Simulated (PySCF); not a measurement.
Relaxation of septet CfH2

All numbers come from UPBE0/[Cf Stuttgart RSC 1997 with ECP60, H def2-TZVP], scalar-relativistic core potentials, density fitting, no spin–orbit coupling, PySCF. A (50,194) grid was used.

A hand-made side-on start, of C2v symmetry, held to at least that symmetry:

Coordinates in bohr (charge 0 multiplicity 7):
```
Cf    0.0000    0.0000   -0.0300
H     0.7937    0.0000    3.7424
H    -0.7937    0.0000    3.7424
```

At each step, columns x, y, z (Å) and Fx, Fy, Fz (eV/Å):

```
step 0  E − E(last) = 8.31 kJ/mol
Cf   0.000   0.000  -0.016   0.000   0.000  -1.034
H    0.420   0.000   1.980   0.849   0.000   0.517
H   -0.420   0.000   1.980  -0.849   0.000   0.517
step 1  E − E(last) = 3.65 kJ/mol
Cf   0.000   0.000  -0.038   0.000   0.000  -0.676
H    0.437   0.000   1.992   0.305   0.000   0.338
H   -0.437   0.000   1.992  -0.305   0.000   0.338
step 2  E − E(last) = 1.08 kJ/mol
Cf   0.000   0.000  -0.073   0.000   0.000  -0.274
H    0.451   0.000   2.009  -0.106   0.000   0.137
H   -0.451   0.000   2.009   0.106   0.000   0.137
step 3  E − E(last) = 0.56 kJ/mol
Cf   0.000   0.000  -0.091   0.000   0.000  -0.125
H    0.451   0.000   2.018  -0.186   0.000   0.062
H   -0.451   0.000   2.018   0.186   0.000   0.062
step 4  E − E(last) = 0.18 kJ/mol
Cf   0.000   0.000  -0.110   0.000   0.000  -0.018
H    0.445   0.000   2.027  -0.165   0.000   0.009
H   -0.445   0.000   2.027   0.165   0.000   0.009
step 5  E − E(last) = 0.01 kJ/mol
Cf   0.000   0.000  -0.122   0.000   0.000   0.021
H    0.438   0.000   2.034  -0.054   0.000  -0.010
H   -0.438   0.000   2.034   0.054   0.000  -0.010
step 6  E − E(last) = 0.00 kJ/mol
Cf   0.000   0.000  -0.122   0.000   0.000   0.010
H    0.435   0.000   2.034  -0.008   0.000  -0.005
H   -0.435   0.000   2.034   0.008   0.000  -0.005
step 7  E − E(last) = 0.00 kJ/mol
Cf   0.000   0.000  -0.121   0.000   0.000   0.002
H    0.435   0.000   2.033   0.000   0.000  -0.001
H   -0.435   0.000   2.033   0.000   0.000  -0.001
```

It ends at C2v with Cf–H 2.198 Å (×2), H–H 0.871 Å; Cf–H–H 78.6° (×2), H–Cf–H 22.8°. A frequency run shows a minimum. Other isomers or separated fragments may lie lower.

Other spin states or occupations of the open shell can lie lower. The pruned grid is coarse for the open f shell: energies are uncertain by about 2 kJ/mol and soft modes are noisy. At this level a quintet minimum of C2v symmetry lies 92 kJ/mol below this structure. Spin–orbit coupling, left out here, can matter for elements this heavy.

The relaxation took of the order of 4 core-minutes on a shared host.
